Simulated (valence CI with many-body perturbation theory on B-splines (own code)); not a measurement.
Valence orbitals of Pa⁷⁶⁺

Calculated by valence CI with perturbative core correlation (CI+MBPT): five valence electrons over a frozen Dirac-Fock core [Ne], a basis of 9 s, 9 p, 8 d, 6 f, 3 g, 1 h functions for each j, with the one-electron correlation potential Σ1 (screened to all orders), the two-electron term Σ2, the three-electron term Σ3, Breit, model QED; selected single and double excitations, second order for the rest (own B-spline code, finite nucleus).

The last digits are not significant, and no measured levels were compared; by estimate large intervals hold to a few tenths of a per cent, small ones and those within an open d or f shell to about a per cent. Among the levels kept, up to 620 cm⁻¹ of a level comes from second order outside the variational space, and about a tenth of that is noise between levels of different J, which matters for small intervals.

These are the spectroscopic orbitals of the CI (the correlating ones are not listed), shaped by the core and the other valence electrons. h is the expectation value of the core's Dirac-Fock operator, without the valence repulsion; Σ1 is computed up to l = 3 at one energy for each symmetry, that of its lowest orbital but kept below the first core excitation, so for empty shells it is not the orbital's own correlation shift; Breit and QED include the response of the core.

```csv
Orbital,h (hartree),Σ1 (cm⁻¹),Breit (cm⁻¹),QED (cm⁻¹),⟨r⟩ (bohr)
3s1/2,-435.81,-8322,103215,91176,0.1401
4s1/2,-235.33,-2790,39299,36169,0.2625
5s1/2,-146.74,-1278,18527,17609,0.4246
6s1/2,-100.09,-697,10302,9875,0.6253
3p1/2,-427.49,-11102,173855,13292,0.1307
4p1/2,-231.9,-3680,66459,5264,0.2547
5p1/2,-145.03,-1695,31376,2585,0.4181
6p1/2,-99.121,-926,17504,1457,0.6201
3p3/2,-389.63,-8237,82351,17314,0.1453
4p3/2,-216.41,-2935,32484,7043,0.2744
5p3/2,-137.26,-1394,18349,3518,0.4428
6p3/2,-94.697,-776,10392,2006,0.6499
3d3/2,-380.58,-10827,74290,-1465,0.1233
4d3/2,-212.94,-3127,27355,-304,0.2545
5d3/2,-135.56,-1407,13080,-96.1,0.4247
3d5/2,-372.37,-8658,35219,2554,0.1277
4d5/2,-209.4,-2479,12643,1306,0.2599
5d5/2,-133.74,-1118,6287,710,0.4312
4f5/2,-207.61,-2490,2729,-495,0.2254
5f5/2,-132.85,-1220,1873,-253,0.3979
4f7/2,-206.07,-2261,923,313,0.2281
5f7/2,-132.05,-1098,625,160,0.4011
5g7/2,-131.86,,61.6,-132,0.3522
5g9/2,-131.4,,16.0,102,0.3541
```

Among the shells of the start configuration 3s2 3p3, Σ1 is largest in size for 3p1/2, where it is 0.012 % of h.

Lowest root of each symmetry, sizes in configuration state functions:

```json
{"J": "1/2", "Parity": "even", "Roots": "6", "Reference": "44", "Variational": "39996", "Second order": "139235", "Change by selected CI (cm⁻¹)": "-24305", "Change by second order (cm⁻¹)": "-19"}
{"J": "3/2", "Parity": "even", "Roots": "8", "Reference": "71", "Variational": "39996", "Second order": "328625", "Change by selected CI (cm⁻¹)": "-30945", "Change by second order (cm⁻¹)": "-72"}
{"J": "5/2", "Parity": "even", "Roots": "8", "Reference": "74", "Variational": "39989", "Second order": "357161", "Change by selected CI (cm⁻¹)": "-31353", "Change by second order (cm⁻¹)": "-146"}
{"J": "7/2", "Parity": "even", "Roots": "4", "Reference": "54", "Variational": "39995", "Second order": "300651", "Change by selected CI (cm⁻¹)": "-29347", "Change by second order (cm⁻¹)": "-211"}
{"J": "9/2", "Parity": "even", "Roots": "2", "Reference": "34", "Variational": "40000", "Second order": "258137", "Change by selected CI (cm⁻¹)": "-29290", "Change by second order (cm⁻¹)": "-52"}
{"J": "1/2", "Parity": "odd", "Roots": "7", "Reference": "67", "Variational": "39999", "Second order": "227661", "Change by selected CI (cm⁻¹)": "-23899", "Change by second order (cm⁻¹)": "-31"}
{"J": "3/2", "Parity": "odd", "Roots": "10", "Reference": "110", "Variational": "39978", "Second order": "419959", "Change by selected CI (cm⁻¹)": "-24702", "Change by second order (cm⁻¹)": "-92"}
{"J": "5/2", "Parity": "odd", "Roots": "9", "Reference": "114", "Variational": "40000", "Second order": "569548", "Change by selected CI (cm⁻¹)": "-22788", "Change by second order (cm⁻¹)": "-395"}
{"J": "7/2", "Parity": "odd", "Roots": "6", "Reference": "93", "Variational": "39993", "Second order": "476164", "Change by selected CI (cm⁻¹)": "-26584", "Change by second order (cm⁻¹)": "-431"}
{"J": "9/2", "Parity": "odd", "Roots": "3", "Reference": "57", "Variational": "39996", "Second order": "414317", "Change by selected CI (cm⁻¹)": "-25074", "Change by second order (cm⁻¹)": "-118"}
```

Time and hardware: the run behind this took 2.9 min of wall time on one thread of Arm Neoverse V1. The host was shared with other jobs, which can slow a run.
